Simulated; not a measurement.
Program: an electronic-structure code.

The input (input.yaml):

```yaml
crystal:
  periodic: [false, false, false]
  atoms:
    - { symbol: Ti, position_ang: [0.0, 0.0, 0.0] }
    - { symbol: Cl, position_ang: [0.0, 0.0, 2.72] }
    - { symbol: F, position_ang: [1.7257, 0.0, -0.6094] }
    - { symbol: F, position_ang: [-0.8619, 1.4933, -0.6094] }
    - { symbol: F, position_ang: [-0.8619, -1.4933, -0.6094] }
    - { symbol: O, position_ang: [-2.1067, 0.0, 0.7] }
    - { symbol: Si, position_ang: [-3.3467, -0.9102, 0.0243] }
    - { symbol: H, position_ang: [-2.8457, -2.2382, -0.3179] }
    - { symbol: H, position_ang: [-4.4387, -1.0354, 0.9852] }
    - { symbol: H, position_ang: [-3.8347, -0.249, -1.1825] }
    - { symbol: H, position_ang: [-1.4892, 0.0, 1.9123] }
basis:
  gaussian: { orbitals: def2-SVP }
hamiltonian:
  xc: hf
neb:
  order_check: false
  images: 9
  f_tol: 0.03
  max_iterations: 8
  final_atoms:
    - { symbol: Ti, position_ang: [0.0, 0.0, 0.0] }
    - { symbol: Cl, position_ang: [0.0, 0.0, 2.72] }
    - { symbol: F, position_ang: [1.7257, 0.0, -0.6094] }
    - { symbol: F, position_ang: [-0.8619, 1.4933, -0.6094] }
    - { symbol: F, position_ang: [-0.8619, -1.4933, -0.6094] }
    - { symbol: O, position_ang: [-2.1067, 0.0, 0.7] }
    - { symbol: Si, position_ang: [-3.3467, -0.9102, 0.0243] }
    - { symbol: H, position_ang: [-2.8457, -2.2382, -0.3179] }
    - { symbol: H, position_ang: [-4.4387, -1.0354, 0.9852] }
    - { symbol: H, position_ang: [-3.8347, -0.249, -1.1825] }
    - { symbol: H, position_ang: [-1.4892, 0.0, 1.9123] }
  initial_path: idpp
  relax_end_points: true
```

Command:

```bash
$ dft run input.yaml --threads 4 --pin off --max-ram 5120MiB --backend cpu --events-out ev --progress --plain --runs-dir out
```

Q: What happens when this is run?

A: The program refused the input.

```
Error: invalid value for `basis.gaussian`: such a run doesn't read neb.relax_end_points; remove what it names
```

The run behind this (11 atoms in its input) lasted 0.04 s of wall time on 4 threads of Intel Xeon Platinum 8259CL (Skylake/Cascade Lake). The host was shared with other jobs. The program was a development build.
